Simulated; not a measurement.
Reactions of `B[CH2][GaH][CH3]`.

Gas-phase electronic energies from the program, PBE0-D4/def2-TZVP geometries. CBS: MP2 limit from def2 TZ/QZ plus the TZ coupled-cluster correction, frozen cores. For Ga, Ge outer-core shells are correlated without core-valence functions, which leaves a few kJ/mol of doubt a bond. Scalar relativity is left out up to krypton. One conformer a species, not always the lowest.

| reaction | CCSD/CBS(def2) (kJ/mol) | CCSD(T)/CBS(def2) (kJ/mol) |
| --- | --- | --- |
| `B[CH2][GaH][CH3]` + `[OH][AlH][CH2]F` → `B[CH2][AlH][OH]` + `[CH3][GaH][CH2]F` | -7 | -7 |
| `B[CH2][GaH][CH3]` + `[SiH3]S` → `BS[SiH3]` + `[CH3][GaH][CH3]` | -50 | -51 |
| `B[CH2][GaH][CH3]` + `C=C(N)O` → `C=C(N)OC` + `B[CH2][GaH2]` | 82 | 83 |
| `B[CH2][GaH][CH3]` + `O=[C](O)[GeH3]` → `BO[C](=O)[GeH3]` + `[CH3][GaH][CH3]` | -68 | -66 |
| `B[CH2][GaH][CH3]` + `O[SiH2][AlH2]` → `BCO[SiH2][AlH2]` + `[CH3][GaH2]` | 137 | 140 |
| `B[CH2][GaH][CH3]` + `O[SiH](S)Cl` → `BO[SiH](S)Cl` + `[CH3][GaH][CH3]` | -91 | -88 |

Largest T1 diagnostic: 0.015, for `BO[C](=O)[GeH3]`.

Wall times of runs on species here: PBE0-D4/def2-TZVP vibrational analysis (13 runs), 28 s to 3.6 min each. They ran on 2 to 4 threads of various Arm Neoverse processors (where recorded). Some shared hosts; development build.
